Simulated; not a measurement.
Valence configurations of Ac (all share [Rn]). All-electron calculation, Dirac Kohn-Sham, PBE, spin-unpolarised, spherical densities, point nucleus; open shells are shared between the two j in proportion to 2j + 1. Program: a radial shooting solver on a logarithmic mesh with Libxc functionals. Energies are relative to 6d1 7s2; eigenvalues in eV.

| valence | E (eV) | e(5f5/2) | e(5f7/2) | e(6d3/2) | e(6d5/2) | e(7p1/2) |
|---|---|---|---|---|---|---|
| 6d1 7s2 | 0.000 | - | - | -2.478 | -2.101 | - |
| 6d0.5 7s2 7p0.5 | 0.589 | - | - | -3.215 | -2.803 | -1.988 |
| 7s2 7p1 | 1.351 | - | - | - | - | -2.392 |
| 6d2 7s1 | 1.750 | - | - | -2.059 | -1.712 | - |
| 6d0.5 7s1.5 7p1 | 2.050 | - | - | -3.671 | -3.241 | -2.279 |
| 6d1 7s1 7p1 | 2.787 | - | - | -3.411 | -2.997 | -2.173 |
| 6d1.5 7s0.5 7p1 | 3.558 | - | - | -3.169 | -2.771 | -2.077 |
| 5f1 6d1 7s1 | 4.313 | -0.540 | -0.245 | -3.466 | -3.106 | - |

NIST lists [Rn] 6d1 7s2 as the ground configuration; this level of theory agrees among the configurations tried. The energies are those of spherical spin-averaged densities, not of single terms. No valid solution was reached for [Rn] 5f1 7s2; [Rn] 5f1 6d0.5 7s1.5.

Run times: 10 timed runs behind this (2 unconverged or failed) lasted 0.19 to 2.2 s of wall time each (median 0.21 s), on one thread (processor not recorded).
